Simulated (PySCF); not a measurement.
C₂H₇AlFOS (charge -1).
Cartesian coordinates in Å at the GFN2-xTB level; atoms count from 1:
```
atom  x, y, z in Å
F1     2.1243    1.5374    0.4341
C2     1.5216    0.9824   -0.6898
O3     1.6589   -0.3707   -0.6920
C4     0.5762   -1.0787   -0.1109
S5    -0.9213   -1.0236   -1.1183
Al6   -2.0745   -0.1023    0.6390
H7     2.0629    1.4025   -1.5470
H8     0.4711    1.3093   -0.6703
H9     0.3509   -0.6913    0.8954
H10    0.9184   -2.1119   -0.0435
H11   -3.5665    0.0344    0.1413
H12   -1.8129   -1.1645    1.8127
H13   -1.3135    1.2775    0.9315
```

A PySCF run (density fitting, gas phase, GFN2-xTB geometry) gave HOMO -2.15 eV, LUMO 3.84 eV and E = -895.283 Eh.

Question: Which of these levels was it?
A. KT2/6-31++G**
B. PBE0/def2-SVPD
C. B97-2/MINI
D. OPBE/pcSseg-1

Answer: B. It is PBE0/def2-SVPD. All candidates on this geometry:

| level and settings | kind | basis functions | SCF cycles | E (Eh) | HOMO (eV) | LUMO (eV) |
| --- | --- | --- | --- | --- | --- | --- |
| KT2/6-31++G**, start guess atom, level shift 0.3 Eh | GGA | 158 | 16 | -905.2442 | -1.06 | 2.74 |
| OPBE/pcSseg-1, fitting basis def2-universal-jkfit | GGA | 151 | 10 | -895.9127 | -0.80 | 4.39 |
| PBE0/def2-SVPD | global hybrid | 193 | 14 | -895.2833 | -2.15 | 3.84 |
| B97-2/MINI | global hybrid | 45 | 11 | -890.8841 | -2.28 | 5.11 |

The nearest other candidate, by the summed differences of HOMO and LUMO, is B97-2/MINI: its HOMO differs by -0.13 eV and its LUMO by +1.27 eV. Cycle counts include a coarse-grid stage where the run had one. All basis functions are spherical, in the Pople sets too. KT2 was designed for NMR shieldings or shifts; total energies of different functionals aren't comparable.

Wall-clock times with 13 atoms in the input: B97-2/MINI NMR shielding, 7.9 s; TDDFT PBE0/def2-SVPD, 49 s; OPBE/pcSseg-1 NMR shielding, 54 s; KT2/6-31++G** NMR shielding, 87 s. They ran on one thread (processor not recorded). Each time covers all that its run computed.
